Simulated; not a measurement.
Two members of one family (Same ligands, another metal), computed with an electronic-structure code in the gas phase; def2 core potentials for Hf, Zr, no spin–orbit coupling. The two geometries come from different levels. Binding counts from free atoms in the multiplicity of their measured ground term, without zero-point energy. A dash marks a value that wasn't run or was left out as unsound. The structures are stationary points that may keep the symmetry of their start. Remarks come from the PBE and PBE0 runs and from stability tests at other levels; not every state was tested. HOMO above LUMO (over both spins in singlets and doublets, within one spin in higher multiplets; at PBE or PBE0), or a gap under 0.15 eV within one spin, warns that the state may not be the lowest or that an electron is smeared out.

First: ZrCp*H3 (singlet, charge 0, r2SCAN-D4/def2-SVP geometry).

Cartesian coordinates in Å:
```
Zr -0.149 -1.734 0.634
C -2.587 0.843 0.347
C -1.154 0.469 0.122
C -0.072 0.703 1.030
C -0.229 1.201 2.433
C 1.149 0.356 0.375
C 2.539 0.523 0.906
C 0.823 -0.100 -0.947
C 1.823 -0.485 -1.993
C -0.596 -0.029 -1.098
C -1.395 -0.426 -2.301
H -2.765 1.886 0.030
H -2.868 0.763 1.406
H -3.270 0.199 -0.225
H 0.708 1.119 3.001
H -1.004 0.637 2.979
H -0.540 2.261 2.443
H 3.198 -0.303 0.597
H 2.988 1.459 0.526
H 2.554 0.560 2.003
H 2.655 -1.069 -1.570
H 2.263 0.415 -2.459
H 1.370 -1.091 -2.789
H -0.781 -0.968 -3.035
H -1.819 0.462 -2.802
H -2.244 -1.075 -2.030
H 1.049 -1.850 2.076
H 0.296 -2.843 -0.814
H -1.941 -1.886 1.155
```

```csv
level,HOMO (eV),LUMO (eV),gap (eV),vertical triplet (eV),binding per atom (eV)
PBE-D4/def2-SVP,-5.69,-2.09,3.60,–,–
PBE-D4/def2-TZVP,-5.72,-2.14,3.58,–,–
r2SCAN-D4/def2-TZVP,-5.86,-1.96,3.90,3.61,–
PBE0-D4/def2-SVP,-6.74,-1.25,5.49,–,4.43
PBE0-D4/def2-TZVP,-6.72,-1.28,5.44,3.81,4.38
```

Metal–donor distances: 5 × C 2.47 to 2.48 Å, 3 × H 1.87 to 1.88 Å. Remarks: gap within one spin near zero at PBE or PBE0 (triplet), HOMO above LUMO (triplet).

Second: HfCp*H3 (singlet, charge 0, PBE-D4/def2-SVP geometry).

```xyz
29

Hf   -0.742   -0.150    1.699
C     1.103   -2.514   -0.227
C     0.537   -1.124   -0.201
C    -0.737   -0.716   -0.724
C    -1.794   -1.638   -1.254
C    -0.827    0.713   -0.635
C    -1.940    1.578   -1.153
C     0.400    1.194   -0.053
C     0.740    2.640    0.167
C     1.238    0.063    0.213
C     2.612    0.087    0.816
H     1.663   -2.689   -1.172
H     0.310   -3.284   -0.161
H     1.803   -2.693    0.612
H    -2.800   -1.177   -1.215
H    -1.836   -2.588   -0.681
H    -1.593   -1.910   -2.314
H    -2.108    2.465   -0.512
H    -1.699    1.951   -2.173
H    -2.897    1.027   -1.211
H    -0.126    3.218    0.551
H     1.052    3.119   -0.787
H     1.566    2.763    0.894
H     2.810    1.037    1.347
H     3.392   -0.033    0.031
H     2.758   -0.741    1.541
H    -2.565    0.282    1.547
H     0.175    1.051    2.815
H    -0.495   -1.932    2.239
```

**Question.** Estimate the same table for the second.

**Answer.** 
```tsv
level	HOMO (eV)	LUMO (eV)	gap (eV)	vertical triplet (eV)	binding per atom (eV)
PBE-D4/def2-SVP	-5.68	-1.99	3.69	–	4.48
PBE-D4/def2-TZVP	-5.71	-2.00	3.71	–	4.44
r2SCAN-D4/def2-TZVP	-5.86	-1.82	4.05	3.73	4.36
PBE0-D4/def2-SVP	-6.74	-1.17	5.57	–	4.43
PBE0-D4/def2-TZVP	-6.72	-1.13	5.59	3.98	4.38
```

Metal–donor distances: 5 × C 2.49 Å, 3 × H 1.88 Å. Remarks: gap within one spin near zero at PBE or PBE0 (triplet), HOMO above LUMO (triplet).

Wall-clock times with 29 atoms in the input: PBE-D4/def2-SVP single point (2 runs), 1.9 to 4.8 s each; PBE0-D4/def2-SVP single point (2 runs), 2.2 to 7 s each; PBE-D4/def2-TZVP single point (3 runs), 3.1 to 6 s each; PBE0-D4/def2-TZVP single point (7 runs), 2.2 to 16 s each; r2SCAN-D4/def2-TZVP single point (4 runs), 3 to 18 s each; PBE-D4/def2-SVP relaxation, 20 s; r2SCAN-D4/def2-SVP relaxation, 36 s. They ran on one NVIDIA H100 GPU, with 2 threads of AMD EPYC 7R13. Launch command of the longest: `dft run in.yaml --threads 2 --pin off --events-out ev --progress --plain --max-ram 32768MiB --backend cuda --devices 0, --max-vram 18GiB`. The times give a sense of scale, and aren't a controlled comparison. The hosts and some GPUs were shared, so the times are rough. The program was a development build.
